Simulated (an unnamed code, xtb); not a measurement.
One start relaxed at several levels (xtb for GFN2-xTB, else the unnamed code in def2-TZVP; the unnamed code runs restricted): CH4Cl2Si2, drawn as [SiH]C([SiH3])(Cl)Cl.

```xyz
9

Cl     2.1838     0.7596     0.5430
Si    -0.4939    -0.4920     0.8948
Cl     1.2269    -1.1196    -1.4519
Si    -0.0109     1.5826    -1.2907
C      0.7495     0.1740    -0.3293
H     -1.6810    -0.9782     0.1759
H      0.1080    -1.6014     1.6491
H     -0.8879     0.5747     1.8273
H     -1.1943     1.1003    -2.0182
```
Charge 0, spin multiplicity 1.

Bonds are judged by distance (1.2 times the sum of covalent radii, 1.32 for bridging hydrogen, 1.5 where pieces are held stiffly; atoms across a flat four-ring of two O, N, S or halogen bridges, and doubly bridged s-block atoms, are not joined).

```tsv
level	first stationary point	lowering from it (kcal/mol)	final structure	point group	Cl–Si bonds (Å)	C–Cl bonds (Å)	C–Si bonds (Å)	lowest mode (cm⁻¹)	rough cost (core-s, shared machine)
GFN2-xTB	minimum	0.0	same bonds	C1	-	1.803 to 1.805	1.927 to 1.942	57	-
PBE	minimum	0.0	formed Cl–Si (bonds: 1 Cl–Si, 2 C–Cl, 2 C–Si, 4 H–Si)	C1	2.392	1.771 to 1.907	1.899 to 1.948	108	300
PBE0	minimum	0.0	formed Cl–Si (bonds: 1 Cl–Si, 2 C–Cl, 2 C–Si, 4 H–Si)	C1	2.387	1.758 to 1.861	1.888 to 1.932	112	700
```

GFN2-xTB: Another start of this set ends 66.2 kcal/mol lower at this level (Cl/[SiH]=C\[SiH2]Cl; C1).
PBE: Another start of this set ends 80.2 kcal/mol lower at this level ([SiH2]=C[SiH](Cl)Cl; Cs).
PBE0: Another start of this set ends 84.1 kcal/mol lower at this level ([SiH2]=C[SiH](Cl)Cl; Cs).
